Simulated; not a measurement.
The numbers below are computed, except where a source is named.
Problem. Np4+, 89 electrons, occupied as [Rn] 5f(5/2: 2, 7/2: 0) 6d(3/2: 1, 5/2: 0) (not the ground configuration). Level of theory: Dirac Kohn-Sham, relativistic LDA (MacDonald-Vosko exchange, VWN5 correlation), spin-unpolarised, spherical densities, finite nucleus; Fermi nuclear charge, rms radius 5.7436 fm (a radial shooting solver on a logarithmic mesh with Libxc functionals). Some entries of the table are withheld. Estimate them.

orbital  occ.  eigenvalue (hartree)  <r> (bohr)
1s1/2       2             -4330.646     0.01351
2s1/2       2             -814.3365         (1)
2p1/2       2             -786.7333     0.04518
2p3/2       4             -640.6863     0.05548
3s1/2       2             -207.7496         (2)
3p1/2       2                   (3)      0.1364
3p3/2       4                   (4)      0.1550
3d3/2       4                   (5)      0.1334
3d5/2       6                   (6)      0.1389
4s1/2       2             -54.51968      0.3157
4p1/2       2             -48.69586      0.3136
4p3/2       4             -39.81917      0.3503
4d3/2       4             -30.45769      0.3462
4d5/2       6             -28.81952      0.3571
4f5/2       6             -16.45074      0.3448
4f7/2       8             -16.01759      0.3502
5s1/2       2             -13.49157         (7)
5p1/2       2             -11.19318      0.6790
5p3/2       4              -9.03786      0.7570
5d3/2       4              -5.63767         (8)
5d5/2       6              -5.31131         (9)
6s1/2       2              -3.29702       1.401
6p1/2       2              -2.58691       1.535
6p3/2       4              -2.17906       1.726
5f5/2       2              -1.69659       1.224
5f7/2       0              -1.65311       1.247
6d3/2       1              -1.30655       2.209
6d5/2       0              -1.26293       2.276

Solution. 
(1) 2s1/2 <r> (bohr): 0.05589
(2) 3s1/2 <r> (bohr): 0.1454
(3) 3p1/2 eigenvalue (hartree): -194.9692
(4) 3p3/2 eigenvalue (hartree): -161.1788
(5) 3d3/2 eigenvalue (hartree): -140.6680
(6) 3d5/2 eigenvalue (hartree): -133.8043
(7) 5s1/2 <r> (bohr): 0.6544
(8) 5d3/2 <r> (bohr): 0.8409
(9) 5d5/2 <r> (bohr): 0.8678

Timing: the calculation behind this took 0.53 s of wall time on one thread (processor not recorded).
